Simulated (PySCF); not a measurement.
Rh (SMILES [Rh]), quartet (core potentials on Rh).

PySCF was given this input:
```python
from pyscf import gto, scf, dft

mol = gto.Mole()
mol.atom = '''
    Rh    0.00000000    0.00000000    0.00000000
'''
mol.basis = 'def2-svp'
mol.ecp = {'Rh': 'def2-svp'}
mol.spin = 3
mol.verbose = 4
mol.build()

mf = dft.UKS(mol)
mf.xc = 'b97m_v'
mf.kernel()
```

**Question.** What is the computed <S^2> (B97M-V/def2-SVP (PySCF))?

**Answer.** 3.751

**Question.** What total energy does B97M-V/def2-SVP give?

**Answer.** -110.457704 Ha

**Question.** Estimate the HOMO energy that B97M-V/def2-SVP returns for this input.

**Answer.** -4.45 eV

These values belong to the state on which the SCF converged, which isn't shown to be the lowest.

**Question.** Roughly what does it cost on one core?

**Answer.** about 13 core-seconds (a rough figure).
